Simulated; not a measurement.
Reactions of CH₅FOSSi (`O[SiH](S)CF`).

Computed with an electronic-structure code on PBE0-D4/def2-TZVP structures; ΔE is electronic, products minus reactants. CBS: MP2 limit from def2 TZ/QZ plus the TZ coupled-cluster correction, frozen cores. This one scheme is used for every species. Functionals use def2-TZVPP. B3LYP here is the variant with VWN-RPA as its local correlation; programs differ in this. Scalar relativity is left out up to krypton. Each species was taken in one conformer, which may not be the lowest.

```json
{"reaction": "`O[SiH](S)CF` + CH₄ → `C[SiH](S)CF` + H₂O", "CCSD/CBS(def2) (kcal/mol)": "23.9", "ωB97M-V (kcal/mol)": "24.6", "B3LYP-D4 (kcal/mol)": "25.2"}
{"reaction": "`O[SiH](S)CF` + HCl → `O[SiH](Cl)CF` + H₂S", "CCSD/CBS(def2) (kcal/mol)": "-10.2", "ωB97M-V (kcal/mol)": "-10.1", "B3LYP-D4 (kcal/mol)": "-9.9"}
{"reaction": "`O[SiH](S)CF` + `O=CBO[SiH3]` → `O=C[SiH](O)CF` + `[SiH3]OBS`", "CCSD/CBS(def2) (kcal/mol)": "2.0", "ωB97M-V (kcal/mol)": "2.4", "B3LYP-D4 (kcal/mol)": "0.8"}
{"reaction": "`O[SiH](S)CF` + `C[O][Zn][NH2]` → `CO[SiH](O)S` + `[NH2][Zn][CH2]F`", "CCSD/CBS(def2) (kcal/mol)": "-15.2", "ωB97M-V (kcal/mol)": "-16.0", "B3LYP-D4 (kcal/mol)": "-15.4"}
{"reaction": "`O[SiH](S)CF` → `OC(S)[SiH2]F`", "CCSD/CBS(def2) (kcal/mol)": "14.2", "ωB97M-V (kcal/mol)": "14.9", "B3LYP-D4 (kcal/mol)": "14.5"}
{"reaction": "`O[SiH](S)CF` + H–F → `O[SiH](F)CF` + H₂S", "CCSD/CBS(def2) (kcal/mol)": "-21.2", "ωB97M-V (kcal/mol)": "-21.1", "B3LYP-D4 (kcal/mol)": "-21.3"}
{"reaction": "`O[SiH](S)CF` + `C[SiH2]O` → `C[SiH2]OCF` + `O[SiH2]S`", "CCSD/CBS(def2) (kcal/mol)": "7.3", "ωB97M-V (kcal/mol)": "6.9", "B3LYP-D4 (kcal/mol)": "6.3"}
{"reaction": "`O[SiH](S)CF` + H₂ → `FC[SiH2]S` + H₂O", "CCSD/CBS(def2) (kcal/mol)": "18.7", "ωB97M-V (kcal/mol)": "20.3", "B3LYP-D4 (kcal/mol)": "20.1"}
{"reaction": "`O[SiH](S)CF` + HCl → `O[SiH](S)CCl` + H–F", "CCSD/CBS(def2) (kcal/mol)": "-10.7", "ωB97M-V (kcal/mol)": "-8.8", "B3LYP-D4 (kcal/mol)": "-8.3"}
{"reaction": "`O[SiH](S)CF` + `BO` → `BO[SiH](O)S` + `CF`", "CCSD/CBS(def2) (kcal/mol)": "-28.4", "ωB97M-V (kcal/mol)": "-26.5", "B3LYP-D4 (kcal/mol)": "-27.4"}
```

Problem. Give the CCSD(T)/CBS values in the same order. (Estimate.)

Solution. Computed: 23.6, -9.7, 2.0, -14.9, 13.9, -20.1, 7.5, 19.4, -11.4, -27.7 kcal/mol.

Largest T1 diagnostic: 0.016, for `C[O][Zn][NH2]`.

Wall times of runs on species here (2 to 12 atoms): PBE0-D4/def2-TZVPP single point (25 runs), 0.05 to 4.7 s each; B3LYP-D4/def2-TZVPP single point (25 runs), 0.1 to 6.5 s each; B97M-V/def2-TZVPP single point (21 runs), 0.15 to 19 s each; PBE0-D4/def2-TZVP relaxation (25 runs), 0.15 s to 2.4 min each; CCSD(T)/def2-TZVPP single point (23 runs), 0.1 s to 4.6 min each; PBE0-D4/def2-TZVP vibrational analysis (21 runs), 0.15 s to 3.5 min each. They ran on 2 to 4 threads of various AMD EPYC, Arm Neoverse and Intel Xeon processors (where recorded). Some hosts were shared, and the program was a development build.
